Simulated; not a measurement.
`C[SiH](Cl)[SeH]` + H–F → `C[SiH](F)[SeH]` + HCl  (ligand exchange at the Si–Cl bond)

Computed with an electronic-structure code on PBE0-D4/def2-TZVP structures; ΔE is electronic, products minus reactants. CBS: MP2 limit from def2 TZ/QZ plus the TZ coupled-cluster correction, frozen cores. This one scheme is used for every species. DFT in def2-TZVPP. B3LYP here is the variant with VWN-RPA as its local correlation; programs differ in this. HSE06 is defined as in plane-wave codes. For Se outer-core shells are correlated without core-valence functions, which leaves a few kJ/mol of doubt a bond. Scalar relativity is left out up to krypton. Each species was taken in one conformer, which may not be the lowest.

```csv
level,ΔE (kJ/mol),difference from CCSD(T)/CBS
LDA (SPW92),-37.4,-0.9
PBE-D4,-32.3,4.2
revPBE-D4,-28.8,7.7
BLYP-D4,-41.6,-5.1
r2SCAN-D4,-41.1,-4.6
B97M-V,-45.5,-9.0
PBE0-D4,-31.6,4.9
B3LYP-D4,-41.5,-5.0
r2SCANh-D4,-40.0,-3.5
HSE06-D4,-31.2,5.3
CAM-B3LYP-D4,-48.1,-11.6
ωB97X-V,-41.7,-5.2
ωB97M-V,-40.5,-4.0
B2PLYP,-44.8,-8.3
PBE-QIDH,-34.5,2.0
PBE,-36.6,-0.1
revPBE,-36.5,0.0
BLYP,-50.3,-13.8
r2SCAN,-42.1,-5.6
PBE0,-35.5,1.0
B3LYP,-48.7,-12.2
r2SCANh,-41.1,-4.6
r2SCAN0,-39.8,-3.3
HSE06,-35.0,1.5
CAM-B3LYP,-52.3,-15.8
LC-ωPBE,-41.7,-5.2
RPA@PBE/def2-TZVPP,-44.7,-8.2
MP2/def2-SVP,-37.8,-1.3
CCSD/def2-SVP,-42.5,-6.0
CCSD(T)/def2-SVP,-41.4,-4.9
HF/def2-TZVPP,-53.2,-16.7
SCS-MP2/def2-TZVPP,-40.7,-4.2
CCSD/def2-TZVPP,-43.7,-7.2
CCSD(T)/def2-TZVPP,-41.1,-4.6
HF/def2-QZVPP,-54.9,-18.4
MP2/def2-QZVPP,-32.0,4.5
SCS-MP2/def2-QZVPP,-38.6,-2.1
HF/CBS(def2),-55.2,-18.7
MP2/CBS(def2),-29.5,7.0
CCSD/CBS(def2),-39.2,-2.7
CCSD(T)/CBS,-36.5,0
```

Largest T1 diagnostic among the species: 0.010.

In def2-TZVPP, CCSD(T) changes the Hartree–Fock value by +12.2 kJ/mol (the triples alone add +2.7 kJ/mol) and MP2 changes it by +19.2 kJ/mol. The D4 term adds +7.2 kJ/mol with B3LYP and +3.9 kJ/mol with PBE0; it sums over pairs of atoms, weighted by their polarisabilities, and B3LYP, whose exchange is more repulsive, gets the larger term.

CCSD(T)/CBS has its own doubt, a few kJ/mol and more with outer-core shells, so smaller differences from it don't rank the levels.

Wall times of runs on species here (2 to 9 atoms): BLYP-D4/def2-TZVPP single point (4 runs), 0.15 to 1.8 s each on 2 to 4 threads; CCSD(T)/def2-QZVPP single point (2 runs), 0.75 to 0.95 s each on 2 threads; r2SCAN-D4/def2-TZVPP single point (4 runs), 0.5 to 3.9 s each on 2 to 4 threads; r2SCANh-D4/def2-TZVPP single point (4 runs), 0.45 to 4.3 s each on 2 to 4 threads; PBE0-D4/def2-TZVP relaxation (4 runs), 0.65 to 21 s each on 2 to 4 threads; PBE0-D4/def2-TZVP vibrational analysis (4 runs), 1.2 s to 1.9 min each on 2 to 4 threads. They ran on Arm Neoverse V2 or Intel Xeon Platinum 8581C (where recorded). Some hosts were shared, and the program was a development build.
